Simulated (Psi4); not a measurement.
C$_{3}$H$_{11}$Si$_{3}$, charge +1, singlet, geometry from GFN2-xTB (a state made from the parent by changing its charge), with bond 15-5 at 2.0 times its length; HF/cc-pVDZ (Psi4 1.11).

The Psi4 input:
```
memory 2 GB

molecule {
1 1
  C     1.62216522   -0.45922490   -0.84338670
  Si    0.38337537   -1.73916323   -0.31350314
  C    -1.39476091   -1.20510418   -0.39493616
  Si   -1.70957620    0.42269355    0.65805185
  C    -0.40501302    1.68179612    0.07252196
  Si    1.43455159    1.20002109    0.19069345
  H     1.48411146   -0.19569501   -1.89219992
  H     2.65054294   -0.80756342   -0.74599574
  H     0.78599762   -2.98280475    0.32664587
  H    -1.68606132   -0.97946169   -1.42097005
  H    -2.07939048   -1.97695212   -0.04291549
  H    -1.48520936    0.03871938    2.05370406
  H    -3.08123531    0.84201252    0.38307377
  H    -0.62797222    1.96414769   -0.95780627
  H    -0.68216700    3.50205440    1.23550390
  H     1.80297095    0.85166124    1.56493299
  H     2.32857740    2.17948881   -0.42106704
}

set basis cc-pvdz
set damping_percentage 50

energy('scf')
print_variables()
```

Question: Predict the main parts of the log of this Psi4 run.

Answer: 
```
   => Loading Basis Set <=

    Name: CC-PVDZ
    Role: ORBITAL
    Keyword: BASIS

         ---------------------------------------------------------
                                   SCF
               by Justin Turney, Rob Parrish, Andy Simmonett
                          and Daniel G. A. Smith
                              RHF Reference
         ---------------------------------------------------------

  ==> Geometry <==

    Molecular point group: c1
    Full point group: C1

    Geometry (in Angstrom), charge = 1, multiplicity = 1:

       Center              X                  Y                   Z               Mass
    ------------   -----------------  -----------------  -----------------  -----------------
         C            1.619832955711    -0.454694159173    -0.851541182197    12.000000000000
         SI           0.381043105711    -1.734632489173    -0.321657622197    27.976926534650
         C           -1.397093174289    -1.200573439173    -0.403090642197    12.000000000000
         SI          -1.711908464289     0.427224290827     0.649897367803    27.976926534650
         C           -0.407345284289     1.686326860827     0.064367477803    12.000000000000
         SI           1.432219325711     1.204551830827     0.182538967803    27.976926534650
         H            1.481779195711    -0.191164269173    -1.900354402197     1.007825032230
         H            2.648210675711    -0.803032679173    -0.754150222197     1.007825032230
         H            0.783665355711    -2.978274009173     0.318491387803     1.007825032230
         H           -1.688393584289    -0.974930949173    -1.429124532197     1.007825032230
         H           -2.081722744289    -1.972421379173    -0.051069972197     1.007825032230
         H           -1.487541624289     0.043250120827     2.045549577803     1.007825032230
         H           -3.083567574289     0.846543260827     0.374919287803     1.007825032230
         H           -0.630304484289     1.968678430827    -0.965960752197     1.007825032230
         H           -0.684499264289     3.506585140827     1.227349417803     1.007825032230
         H            1.800638685711     0.856191980827     1.556778507803     1.007825032230
         H            2.326245135711     2.184019550827    -0.429221522197     1.007825032230

  Running in c1 symmetry.

  Rotational constants: A =      0.06653  B =      0.06231  C =      0.03513 [cm^-1]
[...]
   @DF-RHF iter  89:  -986.41262883802233    8.62109e-04   2.92748e-06 DIIS/DAMP=50%
   @DF-RHF iter  90:  -986.41340879715108   -7.79959e-04   5.47425e-07 DIIS/DAMP=50%
   @DF-RHF iter  91:  -986.41323638991230    1.72407e-04   2.26111e-06 DIIS/DAMP=50%
   @DF-RHF iter  92:  -986.41325451029581   -1.81204e-05   1.98786e-06 DIIS/DAMP=50%
   @DF-RHF iter  93:  -986.41327151365999   -1.70034e-05   1.67026e-06 DIIS/DAMP=50%
   @DF-RHF iter  94:  -986.41325389067640    1.76230e-05   1.52891e-06 DIIS/DAMP=50%
   @DF-RHF iter  95:  -986.41332808584229   -7.41952e-05   1.31626e-06 DIIS/DAMP=50%
   @DF-RHF iter  96:  -986.41334694699299   -1.88612e-05   1.14396e-06 DIIS/DAMP=50%
   @DF-RHF iter  97:  -986.41310689303100    2.40054e-04   1.40495e-06 DIIS/DAMP=50%
   @DF-RHF iter  98:  -986.41314483700057   -3.79440e-05   1.60967e-06 DIIS/DAMP=50%
   @DF-RHF iter  99:  -986.41326641752926   -1.21581e-04   1.82233e-06 DIIS/DAMP=50%
   @DF-RHF iter 100:  -986.41350627319048   -2.39856e-04   1.89263e-06 DIIS/DAMP=50%

PsiException: Could not converge SCF iterations in 100 iterations.

  Failed to converge.

Traceback (most recent call last):
  File "psi4", line 375, in <module>
  File "<string>", line 38, in <module>
  File "site-packages/psi4/driver/driver.py", line 533, in energy
  File "site-packages/psi4/driver/procrouting/proc.py", line 2760, in run_scf
  File "site-packages/psi4/driver/procrouting/proc.py", line 2047, in scf_helper
  File "site-packages/psi4/driver/procrouting/scf_proc/scf_iterator.py", line 93, in scf_compute_energy
  File "site-packages/psi4/driver/procrouting/scf_proc/scf_iterator.py", line 86, in scf_compute_energy
  File "site-packages/psi4/driver/procrouting/scf_proc/scf_iterator.py", line 609, in scf_iterate

psi4.driver.p4util.exceptions.SCFConvergenceError: Could not converge SCF iterations in 100 iterations.

Printing out the relevant lines from the Psithon --> Python processed input file:
      H     2.32857740    2.17948881   -0.42106704
    """)
    core.IO.set_default_namespace("")
    core.set_global_option("BASIS", "cc-pvdz")
    core.set_global_option("DAMPING_PERCENTAGE", 50)
--> energy('scf')
    print_variables()

!-------------------------------------------------------!
!                                                       !
!  Could not converge SCF iterations in 100 iterations. !
!                                                       !
!-------------------------------------------------------!
```

Convergence was not reached.
